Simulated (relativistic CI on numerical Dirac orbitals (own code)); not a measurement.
# Electric-dipole transitions in Rg LII

Calculated at this level of theory: Dirac-Coulomb-Breit CI, KLI orbitals optimised for each configuration, model QED (radiative potential, 1s self-energy scaled to tabulated hydrogen-like ionisation energies up to Z = 110 and extrapolated), unscaled Slater integrals (own radial code, finite nucleus).

CI space (outside the closed core [Kr]): 4d10 4f14, 4d10 4f13 5s, 4d10 4f12 5s2, 4d10 4f13 5p, 4d10 4f12 5s 5p, 4d9 4f14 5s, 4d10 4f13 5d, 4d9 4f13 5s2, 4d10 4f12 5s 5d, 4d10 4f12 5p2, 4d10 4f13 5f, 4d9 4f13 5s 5p, 4d9 4f14 5p, 4d10 4f12 5p 5d, 4d10 4f13 6s, 4d8 4f14 5s2. Levels of other configurations are missing.

| λ vac (nm) | Lower | Upper | A (s⁻¹) | gf | Branching (%) |
| --- | --- | --- | --- | --- | --- |
| 2.3794 | 4d10 4f13 5s 1F°_3 [3] | 4d9 4f14 5s 1D_2 [41] | 5.51e+12 | 2.34e+00 | 95.8 |
| 2.3842 | 4d10 4f13 5s 3F°_4 [2] | 4d9 4f14 5s 3D_3 [40] | 5.06e+12 | 3.02e+00 | 91.4 |
| 2.8383 | 4d10 4f13 5p 3D_3 [6] | 4d10 4f13 5d 3F°_3 [52] | 3.60e+12 | 3.04e+00 | 78.6 |
| 2.8502 | 4d10 4f13 5p 3G_3 [8] | 4d10 4f13 5d 3H°_4 [76] | 5.16e+12 | 5.65e+00 | 98.5 |
| 2.8540 | 4d10 4f13 5p 3G_4 [7] | 4d10 4f13 5d 3H°_5 [51] | 4.95e+12 | 6.65e+00 | 98.6 |
| 3.1913 | 4d10 4f12 5s2 3H_5 [22] | 4d10 4f12 5s 5p 3H°_5 [189] | 4.14e+12 | 6.95e+00 | 92.9 |
| 3.1916 | 4d10 4f12 5s2 3H_6 [14] | 4d10 4f12 5s 5p 3H°_6 [139] | 4.70e+12 | 9.32e+00 | 100.0 |
| 3.1974 | 4d10 4f12 5s2 3F_4 [15] | 4d10 4f12 5s 5p 3G°_5 [143] | 4.18e+12 | 7.05e+00 | 87.7 |
| 3.2052 | 4d10 4f12 5s2 3F_4 [15] | 4d10 4f12 5s 5p 3F°_4 [140] | 3.78e+12 | 5.24e+00 | 99.9 |
| 3.2068 | 4d10 4f12 5s2 1G_4 [23] | 4d10 4f12 5s 5p 3G°_5 [191] | 4.31e+12 | 7.30e+00 | 91.9 |
| 3.2100 | 4d10 4f12 5s2 3H_5 [22] | 4d10 4f12 5s 5p 3I°_6 [184] | 4.73e+12 | 9.51e+00 | 100.0 |
| 3.2125 | 4d10 4f12 5s2 3H_6 [14] | 4d10 4f12 5s 5p 3I°_7 [136] | 4.77e+12 | 1.11e+01 | 100.0 |
| 3.2260 | 4d10 4f12 5s2 3H_6 [14] | 4d10 4f12 5s 5p 3G°_5 [133] | 3.33e+12 | 5.72e+00 | 85.0 |
| 3.2323 | 4d10 4f13 5s 3F°_4 [2] | 4d10 4f13 5p 3F_4 [13] | 2.08e+12 | 2.94e+00 | 59.2 |
| 3.2636 | 4d10 4f13 5s 1F°_3 [3] | 4d10 4f13 5p 1F_3 [12] | 2.58e+12 | 2.88e+00 | 78.4 |
| 3.2704 | 4d10 4f13 5s 3F°_4 [2] | 4d10 4f13 5p 3G_5 [11] | 3.42e+12 | 6.03e+00 | 100.0 |
| 3.2709 | 4d10 4f13 5s 3F°_3 [5] | 4d10 4f13 5p 3G_4 [17] | 3.41e+12 | 4.93e+00 | 99.8 |
| 3.2819 | 4d10 4f13 5s 1F°_3 [3] | 4d10 4f13 5p 1D_2 [10] | 3.05e+12 | 2.46e+00 | 99.8 |
| 5.8052 | 4d10 4f13 5p 3G_4 [17] | 4d10 4f13 5d 3H°_5 [97] | 9.66e+11 | 5.37e+00 | 99.6 |
| 5.8053 | 4d10 4f13 5p 3G_5 [11] | 4d10 4f13 5d 3H°_6 [84] | 9.67e+11 | 6.35e+00 | 99.7 |

Terms are leading LS components. Brackets give the number of a level in order of energy, since labels repeat. The list gives strong lines, with weight on those to low levels, without lines whose two gauges differ by over a factor of 2.5, among the lowest 200 of 1500 levels, so that lines to higher ones, which can be the strongest, are missing. Levels whose partners in the same complex of configurations lie outside the list can be far off, and so can their lines. Rates are taken at the computed energies, electric ones in the length gauge.

At this charge energies of transitions that change n are usually good to better than 1 %, and those within a shell (Δn = 0) to a few per cent.

LS names give the leading component of a level, which can be under half, so a name can repeat, a term be missing and a line seem to break the LS rules.

Time and hardware: the run behind this took 1.6 s of wall time on one thread (processor not recorded).
